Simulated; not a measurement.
The numbers below are computed, except where a source is named.
Problem. Species: Bk+. Configuration: [Rn] 5f9 7s1. Code: a radial shooting solver on a logarithmic mesh with Libxc functionals. Model: scalar-relativistic Kohn-Sham, LDA (Slater exchange, VWN5 correlation), spin-polarised, spherical densities, point nucleus; open shells are filled with parallel spins first (spin-orbit coupling, left out, can overturn this in heavy ions). Some entries of the table are withheld. Estimate them.

orbital,occ.,eigenvalue (hartree),r(max) (bohr)
1s up,1,-4861.257,0.007341
1s down,1,-4861.257,0.007341
2s up,1,-928.0085,0.04438
2s down,1,-928.0070,0.04438
2p up,3,-754.8606,0.03858
2p down,3,-754.8593,0.03858
3s up,1,-238.3804,0.1261
3s down,1,-238.3591,0.1261
3p up,3,-190.9720,0.1304
3p down,3,-190.9496,0.1304
3d up,5,-153.3988,0.1068
3d down,5,-153.3806,0.1068
4s up,1,-62.70884,0.2801
4s down,1,-62.69282,0.2801
4p up,3,-47.27197,0.3023
4p down,3,-47.25708,0.3023
4d up,5,-32.98840,0.3048
4d down,5,-32.97202,0.3048
4f up,7,-18.26070,0.2616
4f down,7,-18.23801,0.2617
5s up,1,-14.44458,0.5735
5s down,1,-14.37574,0.5730
5p up,3,-9.54370,0.6410
5p down,3,-9.45800,0.6401
5d up,5,-4.73990,0.7182
5d down,5,-4.64052,0.7167
6s up,1,-2.29106,(1)
6s down,1,-2.19874,(2)
6p up,3,-1.15043,1.466
6p down,3,-1.07959,1.477
5f up,7,-0.41668,(3)
7s up,1,-0.36512,(4)
7s down,0,-0.32739,(5)
5f down,2,-0.32062,(6)

Solution. 
(1) 6s up r(max) (bohr): 1.208
(2) 6s down r(max) (bohr): 1.211
(3) 5f up r(max) (bohr): 0.8988
(4) 7s up r(max) (bohr): 3.110
(5) 7s down r(max) (bohr): 3.155
(6) 5f down r(max) (bohr): 0.8984

The run behind this took 0.43 s of wall time on one thread (processor not recorded).
